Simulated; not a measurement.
## Molecular dynamics of CH5BOSi

The input (input.yaml):

```yaml
crystal:
  periodic: [false, false, false]
  atoms:
    - { symbol: B, position_ang: [-0.132254, 1.115655, -0.86737] }
    - { symbol: C, position_ang: [0.550629, -0.208723, -1.067487] }
    - { symbol: Si, position_ang: [0.646909, -1.244265, 0.324847] }
    - { symbol: O, position_ang: [-0.184267, -0.587503, 1.7826] }
    - { symbol: H, position_ang: [-0.273171, 1.908968, -1.773715] }
    - { symbol: H, position_ang: [-0.591946, 1.444498, 0.216659] }
    - { symbol: H, position_ang: [0.987745, -0.523932, -2.02036] }
    - { symbol: H, position_ang: [-0.019005, -1.877975, 1.686507] }
    - { symbol: H, position_ang: [-0.98463, -0.026722, 1.718319] }
basis:
  gaussian: { orbitals: def2-SVP }
hamiltonian:
  xc: pbe0
md:
  timestep: 0.5
  n_steps: 200
  ensemble: nve
  temperature: 300.0
  initial_velocities: maxwell_boltzmann
  seed: 8792
```

Launched with:

```bash
$ dft run input.yaml --threads 2 --pin off --max-ram 3072MiB --backend cpu --events-out ev --progress --plain --runs-dir out
```

It starts at the highest image of a converged band. Of that band: Neighbouring images differ by up to 1.3 eV, so the band resolves the path poorly. A vibrational analysis at the climbing image gives one clearly imaginary mode, 1557i cm⁻¹: a first-order saddle point.

Output, in part (one step line in 7, the closing report, with atoms numbered from 0):

```
md step     0: t =     0.00 fs  T =   300.0 K  F+E_penalty+E_count = -11702.69906952 eV  E_kin = 0.271446 eV  conserved = -11702.42762352 eV  (27 SCF iters)
md step     7: t =     3.50 fs  T =   211.0 K  F+E_penalty+E_count = -11702.61748578 eV  E_kin = 0.190949 eV  conserved = -11702.42653660 eV  (32 SCF iters)
md step    14: t =     7.00 fs  T =   162.5 K  F+E_penalty+E_count = -11702.57323525 eV  E_kin = 0.147027 eV  conserved = -11702.42620786 eV  (31 SCF iters)
md step    21: t =    10.50 fs  T =   164.5 K  F+E_penalty+E_count = -11702.57565747 eV  E_kin = 0.148866 eV  conserved = -11702.42679108 eV  (33 SCF iters)
md step    28: t =    14.00 fs  T =   207.6 K  F+E_penalty+E_count = -11702.61491480 eV  E_kin = 0.187880 eV  conserved = -11702.42703507 eV  (33 SCF iters)
md step    35: t =    17.50 fs  T =   378.3 K  F+E_penalty+E_count = -11702.76841841 eV  E_kin = 0.342273 eV  conserved = -11702.42614589 eV  (28 SCF iters)
md step    42: t =    21.00 fs  T =  1103.5 K  F+E_penalty+E_count = -11703.42382412 eV  E_kin = 0.998460 eV  conserved = -11702.42536419 eV  (32 SCF iters)
md step    49: t =    24.50 fs  T =  2532.3 K  F+E_penalty+E_count = -11704.72098419 eV  E_kin = 2.291291 eV  conserved = -11702.42969331 eV  (30 SCF iters)
md step    56: t =    28.00 fs  T =  2680.6 K  F+E_penalty+E_count = -11704.85493591 eV  E_kin = 2.425502 eV  conserved = -11702.42943376 eV  (30 SCF iters)
md step    63: t =    31.50 fs  T =  1877.5 K  F+E_penalty+E_count = -11704.12669344 eV  E_kin = 1.698765 eV  conserved = -11702.42792795 eV  (30 SCF iters)
md step    70: t =    35.00 fs  T =  1492.5 K  F+E_penalty+E_count = -11703.77795644 eV  E_kin = 1.350450 eV  conserved = -11702.42750607 eV  (31 SCF iters)
md step    77: t =    38.50 fs  T =  1488.8 K  F+E_penalty+E_count = -11703.77740974 eV  E_kin = 1.347070 eV  conserved = -11702.43033927 eV  (30 SCF iters)
md step    84: t =    42.00 fs  T =   725.8 K  F+E_penalty+E_count = -11703.07944347 eV  E_kin = 0.656743 eV  conserved = -11702.42270031 eV  (32 SCF iters)
md step    91: t =    45.50 fs  T =  1753.5 K  F+E_penalty+E_count = -11704.01786087 eV  E_kin = 1.586609 eV  conserved = -11702.43125152 eV  (27 SCF iters)
md step    98: t =    49.00 fs  T =  1424.1 K  F+E_penalty+E_count = -11703.71509237 eV  E_kin = 1.288538 eV  conserved = -11702.42655425 eV  (30 SCF iters)
md step   105: t =    52.50 fs  T =  1806.1 K  F+E_penalty+E_count = -11704.06085433 eV  E_kin = 1.634207 eV  conserved = -11702.42664774 eV  (30 SCF iters)
md step   112: t =    56.00 fs  T =  2712.9 K  F+E_penalty+E_count = -11704.88468332 eV  E_kin = 2.454721 eV  conserved = -11702.42996220 eV  (32 SCF iters)
md step   119: t =    59.50 fs  T =  2082.8 K  F+E_penalty+E_count = -11704.31089300 eV  E_kin = 1.884587 eV  conserved = -11702.42630592 eV  (31 SCF iters)
md step   126: t =    63.00 fs  T =  1524.6 K  F+E_penalty+E_count = -11703.80940785 eV  E_kin = 1.379519 eV  conserved = -11702.42988851 eV  (27 SCF iters)
md step   133: t =    66.50 fs  T =   778.8 K  F+E_penalty+E_count = -11703.13080196 eV  E_kin = 0.704641 eV  conserved = -11702.42616129 eV  (34 SCF iters)
md step   140: t =    70.00 fs  T =  1022.5 K  F+E_penalty+E_count = -11703.35093907 eV  E_kin = 0.925148 eV  conserved = -11702.42579088 eV  (33 SCF iters)
md step   147: t =    73.50 fs  T =  2255.3 K  F+E_penalty+E_count = -11704.46912003 eV  E_kin = 2.040655 eV  conserved = -11702.42846514 eV  (33 SCF iters)
md step   154: t =    77.00 fs  T =  2700.8 K  F+E_penalty+E_count = -11704.87147717 eV  E_kin = 2.443742 eV  conserved = -11702.42773503 eV  (32 SCF iters)
md step   161: t =    80.50 fs  T =  2261.3 K  F+E_penalty+E_count = -11704.47507533 eV  E_kin = 2.046027 eV  conserved = -11702.42904786 eV  (27 SCF iters)
md step   168: t =    84.00 fs  T =  1243.2 K  F+E_penalty+E_count = -11703.55215048 eV  E_kin = 1.124916 eV  conserved = -11702.42723433 eV  (30 SCF iters)
md step   175: t =    87.50 fs  T =   838.4 K  F+E_penalty+E_count = -11703.18413438 eV  E_kin = 0.758571 eV  conserved = -11702.42556373 eV  (30 SCF iters)
md step   182: t =    91.00 fs  T =  1797.1 K  F+E_penalty+E_count = -11704.05396592 eV  E_kin = 1.626043 eV  conserved = -11702.42792254 eV  (29 SCF iters)
md step   189: t =    94.50 fs  T =  2750.9 K  F+E_penalty+E_count = -11704.91763224 eV  E_kin = 2.489088 eV  conserved = -11702.42854463 eV  (31 SCF iters)
md step   196: t =    98.00 fs  T =  2749.8 K  F+E_penalty+E_count = -11704.91745516 eV  E_kin = 2.488061 eV  conserved = -11702.42939370 eV  (32 SCF iters)
md step   200: t =   100.00 fs  T =  2230.0 K  F+E_penalty+E_count = -11704.44534683 eV  E_kin = 2.017769 eV  conserved = -11702.42757818 eV  (26 SCF iters)
Total energy: -11704.44537388 eV, -430.1304339320 hartree
Atom 0 at    -0.107684     1.185823    -1.142409 Å, force    -0.410435     0.714290     0.830306 eV/Å
Atom 1 at     0.455132    -0.186798    -1.121719 Å, force     0.199192    -2.353047     0.827278 eV/Å
Atom 2 at     0.518323    -1.176010     0.411908 Å, force     1.742253    -0.368431     0.501372 eV/Å
Atom 3 at    -0.029353    -0.757408     1.906509 Å, force    -0.782468     3.178709     0.103983 eV/Å
Atom 4 at    -0.328838     1.906647    -2.091310 Å, force     0.234811    -0.337778    -0.297319 eV/Å
Atom 5 at    -0.381269     1.738434    -0.091655 Å, force    -0.083860    -0.049956     0.225810 eV/Å
Atom 6 at     0.677175    -0.758732    -2.044242 Å, force     0.144379     0.169410     0.332109 eV/Å
Atom 7 at     1.435124    -2.408835     1.253372 Å, force    -1.279962     1.316900    -2.289306 eV/Å
Atom 8 at    -0.284905     0.228582     2.004650 Å, force     0.236088    -2.270098    -0.234232 eV/Å
Dipole moment:     0.047391    -0.328176     0.269080 e Å
```

The run went to its last step. The conserved energy stayed within 0.57 meV per atom of its start (net change 0.0051 meV per atom), so the integration is sound. The kinetic energy rose, since the run started high on the potential surface and went downhill. A run of 0.1 ps of so small a system gives no equilibrium averages. The orbitals stay closed-shell, which can raise the energy where a bond breaks towards radicals; this wasn't checked here.

Between its relaxed ends the band would form O4–H8 and break Si3–H8. These pairs go: O4–H8 1.30 → 2.30 Å, Si3–H8 1.64 → 1.75 Å. In the last frame they stand as before the step (other bonds may differ from the relaxed reactants and products). These pairs come and go: their bonding changes 6 times, last at 72 of 100 fs, so the outcome isn't settled. It ends as one piece, CH5BOSi. Pairs count as bonded within 1.25 times the sum of covalent radii (0.12 Å more for H–H).

Last frame:

```xyz
9
Properties=species:S:1:pos:R:3
B -0.108 1.186 -1.142
C 0.455 -0.187 -1.122
Si 0.518 -1.176 0.412
O -0.029 -0.757 1.907
H -0.329 1.907 -2.091
H -0.381 1.738 -0.092
H 0.677 -0.759 -2.044
H 1.435 -2.409 1.253
H -0.285 0.229 2.005
```

Time of the run: 5.5 min on 2 threads of Intel(R) Xeon(R) Platinum 8488C (Sapphire Rapids), with other jobs on the host, peak memory 0.17 GiB.
